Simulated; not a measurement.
## Two structures, one formula

The two ends of one reaction step of CH8BNO2, singlet (PBE0-D4/def2-TZVP).

A:

```xyz
13
angstrom
B 0.4449 -1.5862 -0.2525
N 1.5020 -0.6662 -0.4261
O 0.6046 -2.8579 -0.7407
O -0.7429 -1.2815 0.3751
H -0.4854 1.8117 -0.5507
C -0.9345 2.1602 0.3795
H 2.3555 -0.9393 -0.8777
H 1.4994 0.2737 -0.0790
H -0.1753 -3.3923 -0.5791
H -0.8070 -0.3747 0.6779
H -0.3069 1.8870 1.2300
H -1.9259 1.7205 0.4930
H -1.0285 3.2449 0.3506
```

B:

B1  (-0.224, -0.369, 0.011)
N2  (1.445, 0.012, -0.289)
O3  (-0.523, -1.222, -1.099)
O4  (-0.155, -1.078, 1.260)
H5  (1.806, 0.735, 0.324)
C6  (-0.991, 1.041, 0.006)
H7  (1.566, 0.295, -1.255)
H8  (1.972, -0.841, -0.131)
H9  (-0.650, -2.117, -0.780)
H10  (-0.629, -0.624, 1.955)
H11  (-0.626, 1.748, 0.762)
H12  (-2.056, 0.881, 0.204)
H13  (-0.933, 1.540, -0.967)
(Å)

Program: an electronic-structure code. Basis: def2-TZVPP. Cores are frozen in the correlated methods. B3LYP uses VWN-RPA correlation.

(1) Which structure is lower at CCSD(T), and by how much? (To be estimated.)

The T1 diagnostic stays at or below 0.011.

Answers

(1) By the calculation: A, by 84.7 kJ/mol (electronic energy, against the other). By their contacts, A is a complex of BNH₄O₂ ([NH2][B]([OH])[OH]) + CH₄ and B is CH₈BNO₂ ([CH3][B]([NH3])([OH])[OH]).

All methods give the same order:

```tsv
method	E(B) − E(A) (kJ/mol)
SPW92	62.3
PBE-D4	83.5
BLYP-D4	99.0
r2SCAN-D4	89.0
B97M-V	94.6
PBE0-D4	84.1
B3LYP-D4	99.2
r2SCAN0-D4	88.5
BHLYP-D4	101.3
CAM-B3LYP-D4	96.8
wB97X-V	86.9
wB97M-V	87.3
B2PLYP	98.5
PBE-QIDH	83.4
RPA on PBE	83.3
HF	128.3
MP2	83.0
CCSD	89.8
CCSD(T)	84.7
```

Labels in which every atom is bracketed show which atoms are joined, not bond orders.

For scale, one of the runs: CCSD(T)/def2-TZVPP, 267 basis functions, launched by `dft run in.yaml --threads 8 --pin off --events-out ev --progress --plain --max-ram 19148MiB`. The run took 2 min on 8 CPU threads of a Oxide Virtual Turin-like (shared host), with 7.3 GiB of host memory at its peak.
